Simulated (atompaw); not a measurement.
**LDA (PW92) PAW (atompaw) dataset for As, scalar-relativistic all-electron reference.**

| Quantity | Value |
| --- | --- |
| Element | As |
| Generator | atompaw 4.2.0.5 |
| Type | PAW |
| Functional | LDA (PW92) |
| Relativity | scalar-relativistic |
| Frozen core | [Ne] |
| Valence charge | 23 |
| Reference configuration | 3s2 3p6 3d10 4s2 4p3 |
| Partial waves | 3s (bound): rc 0.90 bohr; 4s (bound): rc 0.90 bohr; 3p (bound): rc 0.80 bohr; 4p (bound): rc 0.95 bohr; 3d (bound): rc 0.60 bohr; 3d channel at 0.3 Ry: rc 0.95 bohr |
| Local potential | troulliermartins scheme with l = 3 at 0.5 Ry, radius 0.70 bohr |
| Core correction | smooth core density matched at 0.65 bohr |
| Augmentation charge | besselshape compensation charge, radius 0.70 bohr; PAW radius 0.95 bohr; waves and projectors: custom polynom2 7 10 vanderbiltortho |

All-electron outer shells of the reference configuration (LDA (PW92), scalar-relativistic, ld1.x):

| shell | level (eV) | outermost node (bohr) | outermost maximum (bohr) |
| --- | --- | --- | --- |
| 2s | -1484.34 | 0.06 | 0.17 |
| 2p | -1302.97 | – | 0.14 |
| 3s | -189.50 | 0.25 | 0.52 |
| 3p | -133.42 | 0.22 | 0.52 |
| 3d | -40.90 | – | 0.47 |
| 4s | -14.70 | 0.73 | 1.61 |
| 4p | -5.34 | 0.78 | 1.97 |

Q: Does this generation succeed?

A: No. atompaw 4.2.0.5 stopped with "atompaw: The overlap operator has at least one negative eigenvalue!": the overlap operator built from these waves and projectors is not positive definite.

Cost: the atompaw run behind this lasted 9.3 s of wall time on one thread (processor not recorded).
